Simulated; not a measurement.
Born–Oppenheimer molecular dynamics of C2H7AlO2S (13 atoms, charge 0, multiplicity 1). It starts at the highest image of a converged band. Of that band: The profile has 2 maxima (images 3, 5) with wells between them (image 4): this band takes more than one step, which may be the mechanism or a detour left from its start path. Neighbouring images differ by up to 1.3 eV, so the band resolves the path poorly. A vibrational analysis at the climbing image gives one clearly imaginary mode, 600i cm⁻¹: a first-order saddle point.

These are results of RKS B3LYP-D4/def2-SVP, not measurements.

```
ensemble                      : NVE (velocity Verlet)
time step                     : 0.5 fs
steps asked                   : 108
starting velocities drawn for : 100 K
seed                          : 7209
```

First frame:

```xyz
13
Properties=species:S:1:pos:R:3
C -1.122 -1.551 -0.561
S -0.500 -0.515 -1.927
C 0.890 0.229 -1.175
O 1.413 -0.228 -0.090
Al 0.810 1.178 0.986
O -0.601 0.591 1.797
H -2.040 -2.019 -0.939
H -0.378 -2.319 -0.312
H -1.332 -0.929 0.323
H 1.495 0.784 -1.913
H 0.378 1.819 -0.520
H 1.961 1.951 1.744
H -0.954 0.975 2.604
```

(1) How far do the bonds stretch over the last three quarters of this one trajectory? (Pairs bonded in most of those frames.)

Answers

(1) 
```
   bond  mean (Å)  spread (Å)  shortest  longest
  C1–S2     1.823       0.011      1.80     1.84
  C1–H7     1.099       0.008      1.09     1.11
  C1–H8     1.098       0.006      1.09     1.11
  C1–H9     1.103       0.013      1.08     1.12
  S2–C3     1.733       0.008      1.71     1.75
  C3–O4     1.279       0.011      1.26     1.29
 C3–Al5     2.384       0.044      2.33     2.49
 C3–H10     1.105       0.003      1.10     1.11
 O4–Al5     1.878       0.017      1.86     1.93
 Al5–O6     1.732       0.022      1.70     1.76
Al5–H11     1.666       0.043      1.57     1.74
Al5–H12     1.583       0.006      1.57     1.60
 O6–H13     0.961       0.014      0.94     0.98
```

Mean temperature of the second half: 83 K. The conserved energy stayed within 0.054 meV per atom of its start (net change 0.033 meV per atom), so the integration is sound. A run of 0.054 ps of so small a system gives no equilibrium averages. The orbitals stay closed-shell, which can raise the energy where a bond breaks towards radicals; this wasn't checked here.

Run time: 6.4 min on 2 threads of Intel(R) Xeon(R) Platinum 8488C (Sapphire Rapids), with other jobs on the host, peak memory 0.34 GiB.
